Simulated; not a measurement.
Spin states of TaN, started linear. Each multiplicity (1, 3, 5) was relaxed separately from this start (or a copy with other small noise):

```xyz
2

Ta    -0.0124    -0.0243    -1.1960
N      0.0124     0.0243     1.1960
```

Charge 0. Energies are electronic, without zero-point terms. Only these multiplicities were tried. The multiplicity alone is fixed; the spatial state is the one that the search reached.

Results with r2SCANh/def2-TZVP with def2 ECPs (unrestricted):

```tsv
state	ΔE (kcal/mol)	<S²>	point group	bonding	Hessian
broken-symmetry M_S = 0 state	0.0	0.78	C∞v	same bonds	minimum
triplet	1.4	2.05	C∞v	same bonds	minimum
quintet	45.7	6.02	C∞v	same bonds	minimum
```

- broken-symmetry M_S = 0 state: Bonds (Å): Ta1–N2 1.680.
- triplet: Distances (Å): Ta1–N2 1.686.
- quintet: Bonds (Å): Ta1–N2 1.825.

Spin–orbit coupling is left out, which matters for heavy atoms.
broken-symmetry M_S = 0 state: With <S²> = 0.78, this M_S = 0 solution mixes singlet and triplet and is not a pure singlet.
